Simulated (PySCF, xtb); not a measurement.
B(H)(Cl)2(NH3) (BCl2H4N), SMILES ClBCl.N (of its parts, which are bonded in the computed structure), neutral, multiplicity 1.

GFN2-xTB (xtb) at its own geometry gives an orbital gap of 8.61 eV and a dipole moment of 6.82 D.

The structure is a stationary point at B3LYP-D3(BJ)/def2-SVP.

Question: What does HF/def2-TZVP in PySCF give? (Estimate from the structure and the level; the computed values follow.)

Answer: gap 13.52 eV (levels -11.16 and 2.36 eV), dipole 6.50 D.
